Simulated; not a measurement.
Computed order of ionisation of scandium. At each step one electron was removed from each of the four highest sub-shells of the ion before, moves of one valence electron (up to charge 6) and the configuration listed by NIST were tried, and the lowest configuration was kept. Level of theory: scalar-relativistic Kohn-Sham, LDA (Slater exchange, Perdew-Wang correlation), spin-polarised, spherical densities, finite nucleus; Fermi nuclear charge, rms radius of each element as measured or else 0.836 A^(1/3) + 0.57 fm (a radial shooting solver on a logarithmic mesh with Libxc functionals). Open shells are filled with parallel spins first.

species,lowest configuration found,NIST configuration,margin to the next tried (eV),IE (eV),NIST IE (eV),kind
Sc,[Ar] 3d1 4s2,same,0.787,6.649,6.561,exp.
Sc+,[Ar] 3d1 4s1,same,0.587,13.323,12.800,exp.
Sc2+,[Ar] 3d1,same,3.345,25.297,24.757,exp.
Sc3+,[Ar],same,31.099,73.574,73.489,exp.
Sc4+,[Ne] 3s2 3p5,same,21.975,92.007,91.95,semi-emp.
Sc5+,[Ne] 3s2 3p4,same,22.328,111.04,110.68,semi-emp.
Sc6+,[Ne] 3s2 3p3,same,22.617,136.84,138.0,semi-emp.
Sc7+,[Ne] 3s2 3p2,same,15.997,158.44,158.1,semi-emp.
Sc8+,[Ne] 3s2 3p1,same,17.716,180.44,180.0,exp.
Sc9+,[Ne] 3s2,same,19.913,225.34,225.18,semi-emp.
Sc10+,[Ne] 3s1,same,393.91,250.80,249.80,semi-emp.
Sc11+,[Ne],same,401.44,687.29,687.4,exp.
Sc12+,[He] 2s2 2p5,same,78.508,758.28,758,semi-emp.
Sc13+,[He] 2s2 2p4,same,74.059,829.84,833,semi-emp.

Reference values: NIST Atomic Spectra Database (exp. = measured, semi-emp. = semi-empirical, theory = theoretical value adopted there). Open shells are spherical and high-spin; term and fine-structure splittings are not resolved.

Timing: 15 timed runs behind this needed 0.05 to 2.7 s of wall time each (median 0.07 s), on one thread (processor not recorded).
